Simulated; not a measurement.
Reaction (substitution at a C–C bond): `OCCCCCO` + H–F → `OCCCF` + `CCO`

Isolated molecules relaxed with PBE0-D4/def2-TZVP; ΔE leaves out vibrations. CCSD(T)/CBS is the MP2 limit (def2-TZVPP, def2-QZVPP) plus CCSD(T) − MP2 in def2-TZVPP, frozen cores. This one scheme is used for every species. Each species was taken in one conformer, which may not be the lowest.

| species | SCS-MP2/def2-QZVPP energy (Eh) |
| --- | --- |
| `OCCCCCO` | -347.64581 |
| H–F | -100.36288 |
| `OCCCF` | -293.19070 |
| `CCO` | -154.80345 |

Work out ΔE.

ΔE = (-293.19070) + (-154.80345) − (-347.64581) − (-100.36288) = 0.01454 Eh = +38.2 kJ/mol. CCSD(T)/CBS gives +40.7 kJ/mol.

Largest T1 diagnostic among the species: 0.010.

In def2-TZVPP, CCSD(T) changes the Hartree–Fock value by +32.2 kJ/mol (the triples alone add +3.4 kJ/mol) and MP2 changes it by +41.9 kJ/mol. The D4 term adds +12.0 kJ/mol with B3LYP and +7.1 kJ/mol with PBE0; it sums over pairs of atoms, weighted by their polarisabilities, and B3LYP, whose exchange is more repulsive, gets the larger term.

B3LYP here is the variant with VWN-RPA as its local correlation; programs differ in this.

Wall-clock times of runs on species here (2 to 9 atoms): CCSD(T)/def2-QZVPP single point, 0.75 s; PBE0-D4/def2-TZVP vibrational analysis (2 runs), 1.2 to 63 s each. They ran on 2 threads (processor not recorded). The program was a development build.
